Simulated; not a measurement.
Reactions of `C[O][SnH]([CH3])[SH]`.

Calculated with an electronic-structure code (gas phase, PBE0-D4/def2-TZVP geometries, no zero-point term in ΔE). CCSD(T)/CBS adds triple-zeta CCSD(T) − MP2 to the extrapolated MP2 energy (def2 sets, frozen cores). This one scheme is used for every species. DFT in def2-TZVPP. def2 core potentials past Kr. For Mg, Se, Sn outer-core shells are correlated without core-valence functions, which leaves a few kJ/mol of doubt a bond. Scalar relativity is left out up to krypton. Each species was taken in one conformer, which may not be the lowest.

```csv
reaction,PBE0-D4 (kcal/mol),CCSD(T)/CBS(def2) (kcal/mol)
`C[O][SnH]([CH3])[SH]` + `O[SiH](O)[SiH3]` → `CO[SiH](O)[SiH3]` + `[CH3][SnH]([OH])[SH]`,-1.1,-0.7
`C[O][SnH]([CH3])[SH]` + `COC[SeH]` → `C[O][SnH]([SH])[O]C` + `CC[SeH]`,-12.6,-15.2
`C[O][SnH]([CH3])[SH]` + `CO[Si](F)(S)Cl` → `CO[Si](F)(Cl)SC` + `C[O][SnH2][SH]`,12.4,14.4
`C[O][SnH]([CH3])[SH]` + `CC(=N)S` → `C/N=C(\C)S` + `C[O][SnH2][SH]`,16.4,18.6
`C[O][SnH]([CH3])[SH]` + `NCN[SiH3]` → `CC(N)N[SiH3]` + `[CH3][SnH]([OH])[SH]`,-17.0,-17.6
`C[O][SnH]([CH3])[SH]` + `[NH2][Mg][F]` → `C[O][SnH]([CH3])[NH2]` + `[F][Mg][SH]`,-1.2,-1.2
```

Largest T1 diagnostic: 0.014, for `C[O][SnH]([SH])[O]C`.

Wall-clock times of runs on species here: PBE0-D4/def2-TZVP vibrational analysis (7 runs), 8 s to 4.1 min each. They ran on 2 to 4 threads of various AMD EPYC, Arm Neoverse and Intel Xeon processors (where recorded), plus one NVIDIA H100 GPU for one of the runs. Some shared hosts and GPUs; development build.
